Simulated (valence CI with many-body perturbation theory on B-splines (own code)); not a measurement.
**E1 line list for Ds XLVIII**

Computed by configuration interaction combined with many-body perturbation theory (CI+MBPT): three valence electrons over a frozen Dirac-Fock core [Kr] 4d10 4f14, a basis of 11 s, 11 p, 10 d, 8 f, 5 g, 2 h functions for each j, with the one-electron correlation potential Σ1 (screened to all orders), the two-electron term Σ2, the three-electron term Σ3, Breit, model QED; selected single and double excitations, second order for the rest, scaled by the run's own slope (own B-spline code, finite nucleus).

The last digits are not significant, and no measured levels were compared; by estimate large intervals hold to a few tenths of a per cent, small ones and those within an open d or f shell to about a per cent. The list stops below the first excitations out of the core. The start configuration was taken from a lighter ion of the sequence.

Lines 1 to 9 of 9 in falling wavelength, among levels below 2973800 cm⁻¹, chosen from the strongest by gf and those to the six lowest levels. Wavelengths and rates use the calculated energies. Electric multipoles are in the length gauge, E1 and E2 with the static RPA response of the core. Weak lines are less certain than strong ones. Lines between different terms over intervals too small for the method are left out, as are lines whose strength nearly cancels. The highest levels of a list are the least certain.

Levels are named by their leading jj configuration (3d3/2^4 stands for four electrons in 3d with j = 3/2), which in mixed levels can hold well under half, so a name can repeat and another be missing. Letters in brackets count levels of one name in rising energy.

| λ vac (nm) | Upper | Lower | A (s⁻¹) | log gf | Branch % |
| --- | --- | --- | --- | --- | --- |
| 12.87 | (5s 5p1/2 5p3/2) J=3/2 [a] | (5s^2 5p3/2) J=3/2 | 4.90e+09 | -1.31 | 9.8 |
| 11.93 | (5s 5p1/2 5p3/2) J=5/2 | (5s^2 5p3/2) J=3/2 | 2.79e+10 | -0.45 | 99.9 |
| 11.43 | (5s 5p1/2^2) J=1/2 | (5s^2 5p1/2) J=1/2 | 6.38e+10 | -0.60 | 100.0 |
| 10.98 | (5s 5p1/2 5p3/2) J=3/2 [b] | (5s^2 5p3/2) J=3/2 | 3.95e+10 | -0.54 | 1.5 |
| 10.91 | (5s 5p1/2 5p3/2) J=1/2 | (5s^2 5p3/2) J=3/2 | 4.49e+10 | -0.79 | 1.2 |
| 9.244 | (5s^2 5p3/2) J=3/2 | (5s 5p1/2^2) J=1/2 | 1.79e+08 | -3.04 | 66.3 |
| 3.659 | (5s 5p1/2 5p3/2) J=3/2 [a] | (5s^2 5p1/2) J=1/2 | 4.49e+10 | -1.44 | 90.1 |
| 3.487 | (5s 5p1/2 5p3/2) J=3/2 [b] | (5s^2 5p1/2) J=1/2 | 2.57e+12 | 0.27 | 98.5 |
| 3.481 | (5s 5p1/2 5p3/2) J=1/2 | (5s^2 5p1/2) J=1/2 | 3.79e+12 | 0.14 | 98.8 |

How does gf follow from A for the line at 3.481 nm?

gf = 1.4992 × (2J+1)_upper × A / σ², with σ = 2872633 cm⁻¹ and 2J+1 = 2: gf = 1.38.

Time and hardware: the calculation behind this needed 1.7 min of wall time on one thread of Arm Neoverse V1. The host was shared with other jobs.
